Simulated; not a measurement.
A set of 12 reactions (substitution), with CCSD(T)/CBS values in kJ/mol:

| reaction | ΔE |
| --- | --- |
| `C[SiH]1[CH2][GeH2]1` + `[SiH3]O[SiH2]S` → `CS[SiH2]O[SiH3]` + `[CH2]1[SiH2][GeH2]1` | 55.8 |
| `C[S][Al]([CH3])[F]` + `O[SiH](Cl)Cl` → `CO[SiH](Cl)Cl` + `[CH3][Al]([F])[SH]` | 29.2 |
| `CSC(F)(F)F` + `OC(F)F` → `FC(F)OC(F)(F)F` + CH₃SH | 16.0 |
| `N#C[SiH2]C#N` + NH₃ → `N#CN` + `N#C[SiH3]` | 74.6 |
| `C#[C][Al]([CH3])[C]#C` + `C[SiH2]BS` → `C#CSB[SiH2]C` + `C#[C][AlH][CH3]` | 144.6 |
| `CCC(O)S` + H₂S → `CCS` + `OCS` | 33.9 |
| `CCCC=O` + `O[Si@@H](Cl)[Si@@H](O)Cl` → `CO[Si@H](Cl)[Si@H](O)Cl` + `CCC=O` | 55.1 |
| `OCS[SiH3]` + CH₃NH₂ → `CNCS[SiH3]` + H₂O | -36.9 |
| `Cc1cccs1` + `N=C(O)CO` → `COCC(=N)O` + `c1ccsc1` | 44.4 |
| `C=CC[SiH](OC)OC` + `OC(F)(F)F` → `C=CCOC(F)(F)F` + `CO[SiH2]OC` | 85.2 |
| `CCC[BH][AlH2]` + `CCCCN` → `CCCCNC` + `CC[BH][AlH2]` | 29.2 |
| `C=C[Te][SiH2]C` + `BCO` → `BCOC` + `C=C[Te][SiH3]` | 87.8 |

Calculated with an electronic-structure code (gas phase, PBE0-D4/def2-TZVP geometries, no zero-point term in ΔE). CCSD(T)/CBS is the MP2 limit (def2-TZVPP, def2-QZVPP) plus CCSD(T) − MP2 in def2-TZVPP, frozen cores. This one scheme is used for every species. DFT in def2-TZVPP. B3LYP here is the variant with VWN-RPA as its local correlation; programs differ in this. Elements past krypton have def2 core potentials. For Ge, Te outer-core shells are correlated without core-valence functions, which leaves a few kJ/mol of doubt a bond. Scalar relativity is left out up to krypton. Each species was taken in one conformer, which may not be the lowest. Close contacts that the SMILES don't draw, and that count in the energies: O···B 1.68 Å in `BCO`.

Q: Give the mean, mean absolute and largest difference (level minus CCSD(T)/CBS, kJ/mol) for: PBE-D4, r2SCAN-D4, ωB97X-V, ωB97M-V, B2PLYP, PBE, r2SCAN, PBE0, B3LYP, MP2/def2-TZVPP, SCS-MP2/def2-TZVPP, CCSD/def2-TZVPP, SCS-MP2/def2-QZVPP, CCSD/CBS(def2). (Best estimate.)

A: Computed: 
```json
{"level": "PBE-D4", "mean": "-4.7", "mean absolute": "7.8", "largest": "-34.6"}
{"level": "r2SCAN-D4", "mean": "-3.4", "mean absolute": "4.8", "largest": "-18.7"}
{"level": "ωB97X-V", "mean": "-4.6", "mean absolute": "6.0", "largest": "-17.1"}
{"level": "ωB97M-V", "mean": "-1.9", "mean absolute": "3.2", "largest": "-11.6"}
{"level": "B2PLYP", "mean": "-3.0", "mean absolute": "5.3", "largest": "-11.0"}
{"level": "PBE", "mean": "-4.8", "mean absolute": "7.8", "largest": "-27.1"}
{"level": "r2SCAN", "mean": "-3.4", "mean absolute": "4.8", "largest": "-19.2"}
{"level": "PBE0", "mean": "-4.2", "mean absolute": "5.9", "largest": "-24.9"}
{"level": "B3LYP", "mean": "-4.7", "mean absolute": "9.6", "largest": "-19.9"}
{"level": "MP2/def2-TZVPP", "mean": "-0.2", "mean absolute": "4.9", "largest": "-24.6"}
{"level": "SCS-MP2/def2-TZVPP", "mean": "-2.0", "mean absolute": "2.4", "largest": "-5.1"}
{"level": "CCSD/def2-TZVPP", "mean": "-1.4", "mean absolute": "5.4", "largest": "16.2"}
{"level": "SCS-MP2/def2-QZVPP", "mean": "-1.1", "mean absolute": "1.8", "largest": "-4.9"}
{"level": "CCSD/CBS(def2)", "mean": "0.2", "mean absolute": "2.9", "largest": "14.9"}
```

The largest T1 diagnostic in the set is 0.014, for `N#C[SiH2]C#N` (customary mark 0.02).

CCSD(T)/CBS is a level of theory with its own doubt, and the functionals carry their triple-zeta basis error, so these figures describe this set and don't rank the functionals.

Wall-clock times of runs on species here (3 to 20 atoms): PBE-D4/def2-TZVPP single point (48 runs), 0.2 to 7.5 s each on 2 to 4 threads, plus one NVIDIA H100 GPU for 6 of the runs; r2SCAN-D4/def2-TZVPP single point (48 runs), 0.45 to 9.5 s each on 2 to 4 threads, plus one NVIDIA H100 GPU for 6 of the runs; B97M-V/def2-TZVPP single point (36 runs), 0.55 to 16 s each on 2 to 4 threads, plus one NVIDIA H100 GPU for 2 of the runs; CCSD(T)/def2-QZVPP single point (8 runs), 1.4 s to 1.9 min each on 2 to 4 threads, plus one NVIDIA H100 GPU for 2 of the runs; PBE0-D4/def2-TZVP relaxation (48 runs), 0.6 s to 3.6 min each on 2 to 4 threads, plus one NVIDIA H100 GPU for 7 of the runs; PBE0-D4/def2-TZVP vibrational analysis (34 runs), 0.8 s to 4.9 min each on 2 to 4 threads, plus one NVIDIA H100 GPU for one of the runs. They ran on various AMD EPYC, Arm Neoverse and Intel Xeon processors (where recorded). Some hosts and some GPUs were shared with other jobs. The program was a development build.
